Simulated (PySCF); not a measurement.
Magnetic shielding above rings: a mixed set.

NICS = −σ at a ghost point: NICS(0) at the centroid of the ring atoms, NICS(1) 1 Å to either side along the normal of their mean plane, zz for the tensor component along that normal. Level: GIAO PBE0/pcSseg-1 (PySCF, non-relativistic, gas phase) on the GFN2-xTB geometries, one conformer each. Atom numbers follow the mapped SMILES.

Question: Order these rings by mean NICS(1)zz, lowest (most negative) first (ppm).
A. ring Si4–C5–Si7–C8 in `[CH2:1]=[CH:2][CH2:3][Si@@H:4]1[C:5](=[O:6])[SiH2:7][C@H:8]1[Cl:9]`
B. ring C3–C4–C5–C6–C7 in `[NH2:1][SiH2:2][C@@H:3]1[CH:4]=[CH:5][CH2:6][C@H:7]1[F:8]`
C. ring N4–C5–C6–C7–C8 in `[O-:1][CH2:2][CH2:3][n:4]1[cH:5][cH:6][cH:7][cH:8]1` (charge -1)
D. ring C2–C3–C4–O9–N10 in `[CH3:1][c:2]1[cH:3][c:4]([C:5]([F:6])([F:7])[F:8])[o:9][n:10]1`
E. ring Si2–C3–C4–Si5–C8–C9 in `[OH:1][Si@H:2]1[CH:3]=[CH:4][Si@H:5]([CH2:6][Cl:7])[CH:8]=[CH:9]1`

Answer: C (-29.9), D (-26.1), B (-4.0), A (-2.0), E (2.0).

```csv
SMILES,ring,NICS(0),NICS(1),NICS(1)zz,HOMA,rms pucker (Å),ring atoms with four or more neighbours
[O-]CCn1cccc1,5-membered ring with N; formal bonds all aromatic,-14.2,-11.1,-29.9,0.96,0.00,0
Cc1cc(C(F)(F)F)on1,5-membered ring with N and O; formal bonds all aromatic,-11.3,-11.0,-26.1,0.59,0.00,0
N[SiH2][C@@H]1C=CC[C@H]1F,"5-membered carbocycle; formal bonds 1 double, 4 single",-1.8,-3.1,-4.0,–,0.07,3
C=CC[Si@@H]1C(=O)[SiH2][C@H]1Cl,4-membered ring with 2 Si; formal bonds all single,13.5,1.1,-2.0,–,0.08,3
O[Si@H]1C=C[Si@H](CCl)C=C1,"6-membered ring with 2 Si; formal bonds 2 double, 4 single",-0.1,-1.7,2.0,–,0.19,2
```

NICS(0) gives another order. The isotropic NICS(1) gives another order. HOMA uses Krygowski's 1993 parameters; it is left out where a ring has a four-coordinate atom, a triple bond, no multiple bond or a kind of bond without parameters. NICS(1) and NICS(1)zz are means over the two faces.

Time and hardware: 5 timed runs behind this (PBE0/pcSseg-1 NMR shielding; inputs of 14 to 18 atoms) needed 26 s to 2 min of wall time each (median 90 s), on one thread of various Intel Xeon processors (where recorded). Some machines were shared with other jobs, which can slow a run.
